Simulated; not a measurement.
Exchange energies: the exact (Fock) value of the Kohn-Sham orbitals and density-functional approximations, as 100 (|E| - |E exact|)/|E exact|, negative where the magnitude is too small. Species: Mo [Kr] 4d5 5s1; Lu3+ [Xe] 4f14; Rf3+ [Rn] 5f14 7s1. All-electron calculation, non-relativistic Kohn-Sham, PBE, spin-polarised, spherical densities, point nucleus. Program: a radial shooting solver on a logarithmic mesh with Libxc functionals. Every spin shell is full or empty, so the densities are truly spherical. Functionals are evaluated on that one density, not self-consistently.

\begin{tabular}{lrrr}
functional & Mo & Lu3+ & Rf3+ \\ \hline
exact (hartree) & -119.804 & -281.977 & -527.299 \\
LDA & -5.17 & -3.83 & -3.35 \\
B88 & +0.08 & +0.29 & +0.07 \\
PBEsol & -2.37 & -1.68 & -1.59 \\
revPBE & -0.23 & -0.04 & -0.24 \\
RPBE & -0.17 & 0.00 & -0.21 \\
PW86 & -0.05 & -0.12 & -0.45 \\
OPTX & +1.07 & +1.97 & +2.22 \\
WC & -0.88 & -0.45 & -0.54 \\
AM05 & -4.79 & -3.60 & -3.20 \\
SOGGA & -2.39 & -1.69 & -1.60 \\
TPSS & -0.17 & -0.19 & -0.47 \\
MS2 & -0.48 & -0.46 & -0.66 \\
Tao-Mo & -0.71 & -0.63 & -0.81 \\
TASK & -2.31 & -1.78 & -1.62 \\
MVS & +0.07 & +0.22 & +0.04 \\
\end{tabular}

Time and hardware: 3 timed runs behind this needed 0.24 to 0.4 s of wall time each, on one thread (processor not recorded).
